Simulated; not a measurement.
Start from `C[SiH](N)[SeH]` and change one element to get `C[SiH](N)O`.

PBE0-D4/def2-TZVP geometries, multiplicity 1. Each molecule was computed in one conformer, which needn't be the lowest.

Scalar relativity is left out up to krypton.

| property | `C[SiH](N)[SeH]` |
| --- | --- |
| HOMO energy (PBE0/def2-TZVPP) / eV | -6.76 |
| HOMO energy (PBE/def2-TZVPP) / eV | -5.61 |
| size of the dipole moment (PBE/def2-TZVPP) / D | 1.99 |
| size of the dipole moment (ωB97M-V/def2-TZVPP) / D | 2.08 |
| HOMO energy (B3LYP/def2-TZVPP) / eV | -6.52 |
| HOMO energy (ωB97M-V/def2-TZVPP) / eV | -8.92 |

**Question.** What does the change do to each property? (Estimate.)

**Answer.** The calculation gave: 
```tsv
property	`C[SiH](N)O`	shift
HOMO energy (PBE0/def2-TZVPP) / eV	-7.44	-0.68
HOMO energy (PBE/def2-TZVPP) / eV	-6.00	-0.39
size of the dipole moment (PBE/def2-TZVPP) / D	2.12	0.13
size of the dipole moment (ωB97M-V/def2-TZVPP) / D	2.15	0.07
HOMO energy (B3LYP/def2-TZVPP) / eV	-7.21	-0.69
HOMO energy (ωB97M-V/def2-TZVPP) / eV	-9.83	-0.91
```

With PBE0 the HOMO falls by 0.68 eV and the LUMO rises by 0.59 eV, so the gap widens by about 1.27 eV. PBE moves the HOMO by -0.39 eV and ωB97M-V by -0.91 eV. Dipoles are sizes alone; their direction can turn.

B3LYP here is the variant with VWN-RPA as its local correlation; programs differ in this.

Spin–orbit coupling is left out; it splits and shifts lone-pair levels of the heavy atoms by tenths of an eV.

Positive LUMOs are unbound, so they and the gaps depend on the basis.

Wall times of runs on species here (11 atoms): PBE0-D4/def2-TZVPP single point (2 runs), 3.1 to 3.5 s each on 2 to 4 threads; B97M-V/def2-TZVPP single point, 11 s on 2 threads; wB97M-V/def2-TZVPP single point (2 runs), 11 to 15 s each on 2 to 4 threads; PBE0-D4/def2-TZVP relaxation (2 runs), 32 to 35 s each on 2 to 4 threads; PBE0-D4/def2-TZVP vibrational analysis, 2.5 min on 2 threads. The processor was Arm Neoverse V2 (where recorded). Some hosts were shared with other jobs. The program was a development build.
